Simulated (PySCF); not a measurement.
# Spin-rotation constants: SMILES CCCC1=COC1=O, C₆H₈O₂

Geometry:
```json
{"atom": "C1", "x (Å)": "2.450", "y (Å)": "0.230", "z (Å)": "-0.020"}
{"atom": "C2", "x (Å)": "1.056", "y (Å)": "0.136", "z (Å)": "0.588"}
{"atom": "C3", "x (Å)": "0.004", "y (Å)": "-0.194", "z (Å)": "-0.479"}
{"atom": "C4", "x (Å)": "-1.354", "y (Å)": "-0.210", "z (Å)": "0.104"}
{"atom": "C5", "x (Å)": "-2.347", "y (Å)": "-1.074", "z (Å)": "0.343"}
{"atom": "O6", "x (Å)": "-3.228", "y (Å)": "-0.158", "z (Å)": "0.976"}
{"atom": "C7", "x (Å)": "-2.232", "y (Å)": "0.814", "z (Å)": "0.769"}
{"atom": "O8", "x (Å)": "-2.237", "y (Å)": "1.956", "z (Å)": "1.062"}
{"atom": "H9", "x (Å)": "2.488", "y (Å)": "1.022", "z (Å)": "-0.764"}
{"atom": "H10", "x (Å)": "3.185", "y (Å)": "0.447", "z (Å)": "0.750"}
{"atom": "H11", "x (Å)": "2.722", "y (Å)": "-0.707", "z (Å)": "-0.501"}
{"atom": "H12", "x (Å)": "0.797", "y (Å)": "1.084", "z (Å)": "1.061"}
{"atom": "H13", "x (Å)": "1.041", "y (Å)": "-0.639", "z (Å)": "1.358"}
{"atom": "H14", "x (Å)": "0.214", "y (Å)": "-1.167", "z (Å)": "-0.929"}
{"atom": "H15", "x (Å)": "0.048", "y (Å)": "0.569", "z (Å)": "-1.261"}
{"atom": "H16", "x (Å)": "-2.614", "y (Å)": "-2.101", "z (Å)": "0.199"}
```

Computed with PySCF, GIAO BHandHLYP/pcSseg-1 magnetisability, rotational g tensor and spin-rotation constants, non-relativistic, gas phase. Geometry: GFN2-xTB.

Question: Give the nuclear spin-rotation constants along the inertial axes (H = +C I·J) beside the isotropic shieldings.

Answer: Rotational constants 4.4868, 1.1599, 0.9793 GHz. A star marks the isotopologue with that one atom substituted, in its own axes.
```tsv
atom	isotope	Caa (kHz)	Cbb (kHz)	Ccc (kHz)	mean (kHz)	σ (ppm)
H9	1H	-0.481	-0.098	-0.012	-0.197	30.9
H10	1H	-0.326	-0.095	-0.042	-0.154	30.6
H11	1H	-0.407	0.001	-0.113	-0.173	31.0
H12	1H	-0.398	0.014	-0.111	-0.165	30.1
H13	1H	-0.484	-0.102	-0.003	-0.196	30.6
H14	1H	-0.403	0.018	-0.117	-0.167	30.0
H15	1H	-0.462	-0.102	-0.001	-0.188	29.9
H16	1H	-0.489	0.145	-0.117	-0.154	23.8
C1	13C*	0.576	0.169	0.141	0.295	169.5
C2	13C*	0.702	0.190	0.148	0.347	158.5
C3	13C*	0.698	0.197	0.143	0.346	158.3
C4	13C*	1.538	0.451	0.210	0.733	55.2
C5	13C*	1.752	0.603	0.218	0.858	11.3
O6	17O*	-0.919	-0.333	-0.244	-0.498	94.3
C7	13C*	2.284	0.361	0.296	0.981	13.8
O8	17O*	-2.164	-0.802	-0.141	-1.036	-143.1
```
For the geometry as given, no vibrational averaging.

Question: How do the rotational constants and the g tensor change when H9, H10, H11, H12, H13, H14, H15, H16 are replaced by deuterium?

Answer: Constants 3.8562, 1.0183, 0.8692 GHz; g -0.0280, -0.0161, -0.0090, against -0.0320, -0.0181, -0.0098 before.

Run time: the PySCF run behind this (16 atoms in its input) took 31 s of wall time on one thread of Arm Neoverse V2, with a peak memory of 0.78 GiB. The host was shared with other jobs.
